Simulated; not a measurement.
Ideal-gas functions of CHBClFO (`FC1OB1Cl`) at 600 K and 1 bar, from a frequency run at PBE0-D4/def2-TZVP.

Molar mass 94.28 g/mol, point group C1 (symmetry number 1), electronic degeneracy 1, moments of inertia 39.585, 241.842, 266.572 u Å². Harmonic wavenumbers (cm⁻¹, unscaled): 170, 314, 488, 501, 611, 832, 1006, 1112, 1276, 1355, 1577, 3174.

Use S(trans) = R[1.5 ln M + 2.5 ln T − 1.1517]; rotational temperatures θ = 24.2544 K / I; S(rot) = R[ln(√π/σ · √(T³/θAθBθC)) + 1.5]; for each mode x = 1.438777 ν̃/T, S = R[x/(eˣ − 1) − ln(1 − e⁻ˣ)] and H = RT x/(eˣ − 1); 1 cm⁻¹ = 0.0119627 kJ/mol; R = 8.31446 J/(mol·K).

Problem. By hand: the entropy, in J/(mol·K).

Solution. Translation 180.1. Rotation: θ = 0.6127, 0.1003, 0.091 K, giving 118.6. Vibration, mode by mode: 15.83, 10.87, 7.47, 7.27, 5.84, 3.83, 2.75, 2.25, 1.65, 1.42, 0.92, 0.04, in all 60.1. Electronic 0.0. Sum 358.8 J/(mol·K).

Problem. By hand: H − E and G − E in kJ/mol, counted from the electronic energy.

Solution. Zero-point energy ½ × 12416 × 0.0119627 = 74.3; thermal vibration 20.4; translation, rotation and pV give 4 RT = 20.0. H − E = 114.7 kJ/mol, and G − E = 114.7 − 600 × 358.8/1000 = -100.6 kJ/mol.

Vibration gives 17 % of the entropy. The sum counts one conformer and one mirror image; others add a mixing term.

Wall-clock times of runs on this molecule (6 atoms): PBE0-D4/def2-TZVP relaxation, 13 s; PBE0-D4/def2-TZVP vibrational analysis, 46 s. They ran on 4 threads (processor not recorded). The program was a development build.
